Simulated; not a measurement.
One change: `C=CCN([SiH3])C=C` becomes `C=CCN[SiH3]`.

PBE0-D4/def2-TZVP geometries, multiplicity 1. Each molecule was computed in one conformer, which needn't be the lowest.

```tsv
property	`C=CCN([SiH3])C=C`
HOMO–LUMO gap (ωB97M-V/def2-TZVPP) / eV	10.07
size of the dipole moment (ωB97M-V/def2-TZVPP) / D	0.81
LUMO energy (ωB97M-V/def2-TZVPP) / eV	1.87
HOMO energy (ωB97M-V/def2-TZVPP) / eV	-8.20
HOMO energy (PBE0/def2-TZVPP) / eV	-6.01
LUMO energy (B3LYP/def2-TZVPP) / eV	-0.27
```

(1) Give the same properties after the change, and the shifts. (Best estimate.)

Results:

(1) The program gave:
```
                                          property  `C=CCN[SiH3]`  shift
           HOMO–LUMO gap (ωB97M-V/def2-TZVPP) / eV          11.04   0.97
size of the dipole moment (ωB97M-V/def2-TZVPP) / D           1.02   0.21
             LUMO energy (ωB97M-V/def2-TZVPP) / eV           1.91   0.04
             HOMO energy (ωB97M-V/def2-TZVPP) / eV          -9.14  -0.94
                HOMO energy (PBE0/def2-TZVPP) / eV          -6.84  -0.83
               LUMO energy (B3LYP/def2-TZVPP) / eV          -0.22   0.05
```

With PBE0 the HOMO falls by 0.83 eV and the LUMO rises by 0.06 eV, so the gap widens by about 0.89 eV. PBE moves the HOMO by -0.60 eV and ωB97M-V by -0.94 eV. Dipoles are sizes alone; their direction can turn.

B3LYP here is the variant with VWN-RPA as its local correlation; programs differ in this.

Positive LUMOs are unbound, so they and the gaps depend on the basis.

Wall-clock times of runs on species here (14 to 18 atoms): PBE0-D4/def2-TZVPP single point (2 runs), 4.2 to 7.5 s each on 2 to 4 threads, plus one NVIDIA H100 GPU for one of the runs; PBE0-D4/def2-TZVP vibrational analysis, 4.2 min on 4 threads. The processor was AMD EPYC 7R13 (where recorded). Some hosts and some GPUs were shared, so the times are rough. The program was a development build.
